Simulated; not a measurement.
Cm2+, 94 electrons, occupied as [Rn] 5f7 7f1 (not the ground configuration). Method: scalar-relativistic Kohn-Sham, SCAN, spin-polarised, spherical densities, finite nucleus; open shells are filled with parallel spins first (spin-orbit coupling, left out, can overturn this in heavy ions); meta-GGA in the generalised Kohn-Sham scheme; Fermi nuclear charge, rms radius 5.8153 fm; computed with a radial shooting solver on a logarithmic mesh with Libxc functionals.

Unscreened Slater integrals over Kohn-Sham orbitals (cm^-1). They are taken over the spin-up orbitals.

\begin{tabular}{lr}
integral & value \\ \hline
F0(7f,7f) & 19196 \\
F2(7f,7f) & 9818.8 \\
F4(7f,7f) & 6806.9 \\
F6(7f,7f) & 5230.8 \\
F0(7f,5f) & 27894 \\
F2(7f,5f) & 2510.8 \\
F4(7f,5f) & 979.18 \\
F6(7f,5f) & 604.88 \\
G0(7f,5f) & 705.57 \\
G2(7f,5f) & 783.55 \\
G4(7f,5f) & 605.57 \\
G6(7f,5f) & 472.35 \\
F0(7f,6p) & 27488 \\
F2(7f,6p) & 3503.5 \\
G2(7f,6p) & 673.53 \\
G4(7f,6p) & 543.87 \\
F0(7f,6s) & 27722 \\
G3(7f,6s) & 320.70 \\
F0(5f,5f) & 168140 \\
F2(5f,5f) & 83491 \\
F4(5f,5f) & 54420 \\
F6(5f,5f) & 39909 \\
F0(5f,6p) & 134570 \\
F2(5f,6p) & 60130 \\
G2(5f,6p) & 39934 \\
G4(5f,6p) & 29478 \\
F0(5f,6s) & 154460 \\
G3(5f,6s) & 49047 \\
F0(6p,6p) & 119570 \\
F2(6p,6p) & 65833 \\
F0(6p,6s) & 130440 \\
G1(6p,6s) & 81228 \\
F0(6s,6s) & 146690 \\
\end{tabular}

Derived for the open shells (J is the average intra-shell exchange parameter used in DFT+U). 5f: F4/F2 = 0.652, F6/F2 = 0.478, J = (286 F2 + 195 F4 + 250 F6)/6435 = 6910 cm^-1. 7f: F4/F2 = 0.693, F6/F2 = 0.533, J = (286 F2 + 195 F4 + 250 F6)/6435 = 845.9 cm^-1.

The calculation behind this needed 0.35 s of wall time on one thread (processor not recorded).
